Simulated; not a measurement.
Reactions of C$_{4}$H$_{10}$O, SMILES `CCCOC`.

Gas-phase electronic energies from the program, PBE0-D4/def2-TZVP geometries. CCSD(T)/CBS is the MP2 limit (def2-TZVPP, def2-QZVPP) plus CCSD(T) − MP2 in def2-TZVPP, frozen cores. This one scheme is used for every species, atoms too. DFT in def2-TZVPP. No spin–orbit coupling; open shells (•) take unrestricted orbitals. Spin–orbit coupling would lower the free atoms: a little for C, O. Each species was taken in one conformer, which may not be the lowest.

```tsv
reaction	CCSD(T)/CBS(def2) (kcal/mol)
`CCCOC` → 4 C• + 10 H• + O•	1390.1
`CCCOC` + `C=C(O)S` → `C=C(S)OC` + `CCCO`	?
`CCCOC` + `[SH][Al]([Cl])[Cl]` → `C[S][Al]([Cl])[Cl]` + `CCCO`	-5.1
`CCCOC` + CH₃SH → `CCCCS` + CH₃OH	?
`CCCOC` + `NO` → `CON` + `CCOC`	9.5
`CCCOC` + NH₃ → `COCN` + `CC`	?
`CCCOC` + `C=CCC` → `C=CCCCCC` + CH₃OH	-6.4
`CCCOC` + H₂O → `COCCO` + CH₄	8.3
`CCCOC` → `[CH2]` (triplet) + `CCCO`	94.7
`CCCOC` + CH₃OH → `COCCOC` + CH₄	6.4
```

Question: Fill in the missing values. (Estimate.)

Answer: Computed: `CCCOC` + `C=C(O)S` → `C=C(S)OC` + `CCCO`: +0.4 kcal/mol; `CCCOC` + CH₃SH → `CCCCS` + CH₃OH: -8.0 kcal/mol; `CCCOC` + NH₃ → `COCN` + `CC`: +4.5 kcal/mol.

Largest T1 diagnostic: 0.012, for `C=C(O)S`.

Wall times of runs on species here: PBE0-D4/def2-TZVP vibrational analysis (18 runs), 0.8 s to 5.2 min each. They ran on 2 to 4 threads of various AMD EPYC, Arm Neoverse and Intel Xeon processors (where recorded), plus one NVIDIA H100 GPU for one of the runs. Some shared hosts and GPUs; development build.
